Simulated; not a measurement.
## One arrangement of a pair

The pair of CH$_{3}$I (SMILES CI, atoms 1–5) and C$_{3}$H$_{6}$ (SMILES C1CC1, atoms 6–14), both closed shells, in one local arrangement (a lower one may exist), relaxed at PBE0-D4/def2-TZVP:

```
14
angstrom
C -0.2054 -0.0860 -2.6058
I -0.2481 2.0144 -2.2589
H -0.1217 -0.5699 -1.6370
H -1.1305 -0.3543 -3.1064
H 0.6557 -0.2972 -3.2320
C 0.1704 0.3049 2.1962
C 0.8367 -0.2539 0.9787
C -0.6572 -0.2925 1.1022
H 0.2613 -0.2446 3.1248
H 0.1522 1.3812 2.3119
H 1.3804 -1.1853 1.0788
H 1.2696 0.4491 0.2771
H -1.2348 0.3843 0.4839
H -1.1286 -1.2501 1.2864
```

Computed with an electronic-structure code (basis: def2-TZVPPD, with def2-QZVPPD for the basis limit); correlated methods freeze the cores. Filled d shells of the heavier atoms are correlated. Core potentials replace the inner electrons of the atoms past krypton. The def2 sets are not built for correlating such inner shells, so the correlated values are less sure here. B3LYP uses VWN-RPA correlation. Extrapolation: Hartree–Fock as exp(−7.88 √X), correlation as X^−2.97. Interaction energies count from these two fragments, frozen as in the pair, with the counterpoise correction; negative means bound.

(1) What is the interaction energy by CCSD(T) at an estimated basis limit (MP2 extrapolated from triple and quadruple zeta, plus CCSD(T) − MP2 in triple zeta)? (An estimate is asked for; the value comes from the calculation.)

T1 diagnostic: at most 0.008.

Answers

(1) The calculation gives: -11.0 kJ/mol. Hartree–Fock alone gives 3.8 kJ/mol at the basis limit, so without correlation the pair would not bind at this distance. It counts from the two fragments frozen as in the pair.

The same quantity by other methods in triple zeta, and each one's difference from that estimate:
| method | E_int (kJ/mol) | difference |
| --- | --- | --- |
| PBE-D4 | -11.3 | -0.3 |
| revPBE-D4 | -9.2 | 1.8 |
| BLYP-D4 | -9.5 | 1.5 |
| r2SCAN-D4 | -9.9 | 1.1 |
| B97M-V | -10.5 | 0.5 |
| PBE0-D4 | -10.8 | 0.2 |
| B3LYP-D4 | -10.2 | 0.8 |
| HSE06-D4 | -10.8 | 0.3 |
| wB97X-V | -10.4 | 0.6 |
| wB97M-V | -10.7 | 0.3 |
| B2PLYP | -4.0 | 7.1 |
| HF | 3.8 | 14.8 |
| MP2 | -11.0 | 0.0 |
| CCSD | -7.3 | 3.7 |
| CCSD(T) | -9.4 | 1.6 |
Differences are method less estimate.

Basis-set superposition shift (counterpoise-corrected less uncorrected): CCSD(T) 4.9; MP2 4.8; HF 0.1; PBE0-D4 0.2; wB97M-V 0.3 kJ/mol.

For scale, one of the runs: CCSD(T)/def2-TZVPPD, 360 basis functions (an equivalent command: `dft run in.yaml --threads 3 --backend cuda`). Hardware: 3 CPU threads and a share of one NVIDIA H100, shared host. Wall time 10 s; peak host memory 0.87 GiB.
